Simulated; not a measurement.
A set of 12 reactions (redistribution), with CCSD(T)/CBS values in kJ/mol:

```tsv
reaction	ΔE
`Cl[SiH2][O][GeH3]` + `O[SiH2]C#C[SiH2]F` → `F[SiH2]C#C[SiH2]Cl` + `O[SiH2][O][GeH3]`	-0.1
`F[Si](Cl)(Cl)O[SiH3]` + `O[SiH](O)CCl` → `[SiH3]O[Si](Cl)(Cl)Cl` + `O[SiH](O)CF`	99.2
`Cl[SiH2][O][GeH3]` + `O[SiH2][SiH]1CO1` → `[GeH3][SiH]1CO1` + `O[SiH2]O[SiH2]Cl`	-114.8
`[CH3][AlH][SiH](F)[SiH3]` + `BC(=C)[SiH2]C` → `B[C](=C)[AlH][CH3]` + `C[SiH2][SiH](F)[SiH3]`	-0.5
`C[N](C)[Zn][NH2]` + `OB(Br)O[SiH3]` → `[NH2][Zn][O][SiH3]` + `CN(C)B(O)Br`	-52.3
`Cl[SiH2][O][GeH3]` + `F[SiH](F)Cl` → `[F][GeH3]` + `F[SiH](Cl)O[SiH2]Cl`	8.3
`[OH][Zn][B](F)F` + `C#C[SeH]` → `C#CB(F)F` + `[OH][Zn][SeH]`	-203.1
`Cl[SiH2][O][GeH3]` + `FCO[SiH2]Cl` → `Cl[SiH2][O][GeH2][Cl]` + `FCO[SiH3]`	27.9
`C[SiH2]OCN` + `N=C[SiH2]F` → `NCO[SiH2]F` + `C[SiH2]C=N`	-38.3
`F[Si](Cl)(Cl)O[SiH3]` + `NC(O)(F)O[SiH3]` → `O[Si](Cl)(Cl)O[SiH3]` + `NC(F)(F)O[SiH3]`	39.7
`[CH3][In]([NH2])[SH]` + `C[N](C)[Zn][Br]` → `[NH2][In]([SH])[Br]` + `[CH3][Zn][N](C)C`	13.2
`[ZnH][SiH]1[SiH2][Te]1` + `CC[SiH2]O` → `O[SiH2][CH2][ZnH]` + `C[SiH]1[SiH2][Te]1`	-17.5
```

Computed with an electronic-structure code on PBE0-D4/def2-TZVP structures; ΔE is electronic, products minus reactants. CBS: MP2 limit from def2 TZ/QZ plus the TZ coupled-cluster correction, frozen cores. DFT in def2-TZVPP. B3LYP here is the variant with VWN-RPA as its local correlation; programs differ in this. def2 core potentials past Kr. For Br, Ge, In, Se, Te outer-core shells are correlated without core-valence functions, which leaves a few kJ/mol of doubt a bond. Scalar relativity is left out up to krypton. One conformer a species, not always the lowest.

Problem. Give the mean, mean absolute and largest difference (level minus CCSD(T)/CBS, kJ/mol) for: PBE-D4, r2SCAN-D4, PBE0-D4, B3LYP-D4, ωB97X-V, ωB97M-V, B2PLYP, PBE, MP2/def2-TZVPP, CCSD/def2-TZVPP, CCSD(T)/def2-TZVPP, HF/def2-QZVPP, HF/CBS(def2), CCSD/CBS(def2). (An estimate is asked.)

Solution. The program gave:
| level | mean | mean absolute | largest |
| --- | --- | --- | --- |
| PBE-D4 | 1.3 | 8.6 | 26.2 |
| r2SCAN-D4 | -0.7 | 4.4 | -10.6 |
| PBE0-D4 | 0.2 | 5.4 | 12.1 |
| B3LYP-D4 | -0.5 | 5.6 | 12.8 |
| ωB97X-V | 0.0 | 4.6 | 14.1 |
| ωB97M-V | -0.7 | 4.1 | 12.0 |
| B2PLYP | -0.2 | 3.4 | 9.5 |
| PBE | 1.6 | 8.3 | 25.7 |
| MP2/def2-TZVPP | -0.3 | 3.2 | 11.0 |
| CCSD/def2-TZVPP | 0.5 | 1.3 | 6.8 |
| CCSD(T)/def2-TZVPP | 0.7 | 2.5 | 11.3 |
| HF/def2-QZVPP | -1.5 | 6.4 | -27.5 |
| HF/CBS(def2) | -1.5 | 6.5 | -27.7 |
| CCSD/CBS(def2) | -0.2 | 1.2 | -4.5 |

The largest T1 diagnostic in the set is 0.016, for `[OH][Zn][B](F)F` (customary mark 0.02).

CCSD(T)/CBS is a level of theory with its own doubt, and the functionals carry their triple-zeta basis error, so these figures describe this set and don't rank the functionals.

Wall-clock times of runs on species here (5 to 14 atoms): PBE-D4/def2-TZVPP single point (44 runs), 1 to 7.5 s each on 2 to 4 threads, plus one NVIDIA H100 GPU for 5 of the runs; r2SCAN-D4/def2-TZVPP single point (44 runs), 1.6 to 12 s each on 2 to 4 threads, plus one NVIDIA H100 GPU for 5 of the runs; MP2/def2-QZVPP single point (36 runs), 3.2 to 48 s each on 2 to 4 threads, plus one NVIDIA H100 GPU for 6 of the runs; PBE0-D4/def2-TZVP vibrational analysis (30 runs), 31 s to 7.6 min each on 2 to 4 threads, plus one NVIDIA H100 GPU for 3 of the runs. They ran on various AMD EPYC, Arm Neoverse and Intel Xeon processors (where recorded). Some hosts and some GPUs were shared, so the times are rough. The program was a development build.
